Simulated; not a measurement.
The numbers below are computed, except where a source is named.
Species: Li2+. Configuration: 1s1. Code: a radial shooting solver on a logarithmic mesh with Libxc functionals. Model: Dirac Kohn-Sham, PBEsol, spin-unpolarised, spherical densities, point nucleus.

Normalised radial functions P(r) = r R(r) (large component), r in bohr:

r,1s1/2
0.01819,0.1754
0.01954,0.1877
0.02117,0.2024
0.02275,0.2164
0.02465,0.2331
0.02649,0.2492
0.02869,0.2681
0.03083,0.2863
0.0334,0.3077
0.0359,0.3282
0.03889,0.3523
0.04179,0.3753
0.04527,0.4023
0.04865,0.4280
0.0527,0.4580
0.05664,0.4864
0.06135,0.5194
0.06593,0.5506
0.07142,0.5866
0.07676,0.6204
0.08315,0.6592
0.09007,0.6994
0.0968,0.7365
0.1049,0.7787
0.1127,0.8174
0.1221,0.8608
0.1312,0.9001
0.1421,0.9436
0.1527,0.9823
0.1654,1.0243
0.1778,1.0608
0.1926,1.0994
0.207,1.1317
0.2242,1.1645
0.241,1.1906
0.261,1.2149
0.2805,1.2322
0.3039,1.2454
0.3266,1.2514
0.3538,1.2510
0.3802,1.2436
0.4118,1.2272
0.4461,1.2020
0.4794,1.1716
0.5194,1.1292
0.5582,1.0837
0.6046,1.0253
0.6498,0.9664
0.7039,0.8950
0.7564,0.8263
0.8195,0.7465
0.8806,0.6730
0.954,0.5910
1.025,0.5183
1.111,0.4404
1.193,0.3742
1.293,0.3060
1.389,0.2505
1.505,0.1959
1.617,0.1535
1.752,0.1139
1.883,0.0849
2.04,0.0593

1s1/2: eigenvalue -98.086 eV, 0 radial nodes, <r> = 0.517 bohr, 90 % of the charge inside 0.923 bohr.

The calculation behind this took 0.03 s of wall time on one thread (processor not recorded).
